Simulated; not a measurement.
A structure relaxed at PBE0-D4/def2-TZVP, charge 0, multiplicity 1:

```csv
atom,x (Å),y (Å),z (Å)
B1,-1.139,-0.936,0.545
N2,-0.006,-0.140,0.628
C3,0.855,0.232,-0.463
O4,0.849,1.612,-0.711
H5,-1.449,-1.379,-0.524
H6,-1.771,-1.155,1.536
H7,0.272,0.261,1.512
H8,0.540,-0.347,-1.337
H9,1.895,-0.013,-0.234
H10,-0.047,1.866,-0.951
```

Problem. Give its formula and SMILES.

Solution. CH6BNO, `BNCO`.

Problem. Summarise the bond lengths by kind.

Solution. 1 × B–N 1.387 Å; 2 × B–H 1.196 to 1.198 Å; 1 × C–N 1.438 Å; 1 × H–N 1.010 Å; 1 × C–O 1.402 Å; 2 × C–H 1.093 to 1.095 Å; 1 × H–O 0.962 Å.

Program: an electronic-structure code.

Wall time of a run on this molecule: PBE0-D4/def2-TZVP vibrational analysis, 1.9 min. It ran on 2 threads of Arm Neoverse V1. Shared host; development build.
